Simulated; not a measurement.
Reaction (ligand exchange at the Al–C bond): `[F][AlH][CH2]S` + `N=C=O` → `O=C=[N][AlH][F]` + CH₃SH

Program: an electronic-structure code. Geometries: PBE0-D4/def2-TZVP. ΔE: electronic, gas phase. CCSD(T)/CBS adds triple-zeta CCSD(T) − MP2 to the extrapolated MP2 energy (def2 sets, frozen cores). This one scheme is used for every species. DFT in def2-TZVPP. B3LYP here is the variant with VWN-RPA as its local correlation; programs differ in this. HSE06 is defined as in plane-wave codes. Each species was taken in one conformer, which may not be the lowest.

```json
{"level": "LDA (SPW92)", "ΔE (kcal/mol)": "-32.4", "difference from CCSD(T)/CBS": "3.7"}
{"level": "revPBE-D4", "ΔE (kcal/mol)": "-33.0", "difference from CCSD(T)/CBS": "3.1"}
{"level": "r2SCAN-D4", "ΔE (kcal/mol)": "-35.9", "difference from CCSD(T)/CBS": "0.2"}
{"level": "B3LYP-D4", "ΔE (kcal/mol)": "-36.4", "difference from CCSD(T)/CBS": "-0.3"}
{"level": "BHLYP-D4", "ΔE (kcal/mol)": "-38.4", "difference from CCSD(T)/CBS": "-2.3"}
{"level": "CAM-B3LYP-D4", "ΔE (kcal/mol)": "-37.1", "difference from CCSD(T)/CBS": "-1.0"}
{"level": "PBE-QIDH", "ΔE (kcal/mol)": "-36.6", "difference from CCSD(T)/CBS": "-0.5"}
{"level": "PBE0", "ΔE (kcal/mol)": "-35.0", "difference from CCSD(T)/CBS": "1.1"}
{"level": "r2SCANh", "ΔE (kcal/mol)": "-36.4", "difference from CCSD(T)/CBS": "-0.3"}
{"level": "HSE06", "ΔE (kcal/mol)": "-35.0", "difference from CCSD(T)/CBS": "1.1"}
{"level": "BHLYP", "ΔE (kcal/mol)": "-39.2", "difference from CCSD(T)/CBS": "-3.1"}
{"level": "LC-ωPBE", "ΔE (kcal/mol)": "-35.6", "difference from CCSD(T)/CBS": "0.5"}
{"level": "MP2/def2-SVP", "ΔE (kcal/mol)": "-39.0", "difference from CCSD(T)/CBS": "-2.9"}
{"level": "MP2/def2-TZVPP", "ΔE (kcal/mol)": "-37.2", "difference from CCSD(T)/CBS": "-1.1"}
{"level": "SCS-MP2/def2-TZVPP", "ΔE (kcal/mol)": "-37.9", "difference from CCSD(T)/CBS": "-1.8"}
{"level": "MP2/CBS(def2)", "ΔE (kcal/mol)": "-36.7", "difference from CCSD(T)/CBS": "-0.6"}
{"level": "CCSD(T)/CBS", "ΔE (kcal/mol)": "-36.1", "difference from CCSD(T)/CBS": "0"}
```

Largest T1 diagnostic among the species: 0.018.

From BLYP to BHLYP (50 % exact exchange), in def2-TZVPP and without D4, ΔE moves by −3.4 kcal/mol. At CCSD(T), def2-SVP lies −2.3 kcal/mol from the extrapolated value and def2-TZVPP −0.5 kcal/mol.

CCSD(T)/CBS has its own doubt, a few kJ/mol and more with outer-core shells, so smaller differences from it don't rank the levels.

Wall-clock times of runs on species here (4 to 8 atoms): CCSD(T)/def2-SVP single point (4 runs), 0.2 to 2.8 s each; PBE-D4/def2-TZVPP single point (4 runs), 0.4 to 3.2 s each; BHLYP-D4/def2-TZVPP single point (4 runs), 0.4 to 3.8 s each; LC-wPBE/def2-TZVPP single point (3 runs), 0.4 to 3.3 s each; r2SCAN-D4/def2-TZVPP single point (4 runs), 0.65 to 6.5 s each; PBE0-D4/def2-TZVP vibrational analysis (4 runs), 7.5 s to 2 min each. They ran on 2 to 4 threads of various AMD EPYC, Arm Neoverse and Intel Xeon processors (where recorded). Some hosts were shared, so the times are rough. The program was a development build.
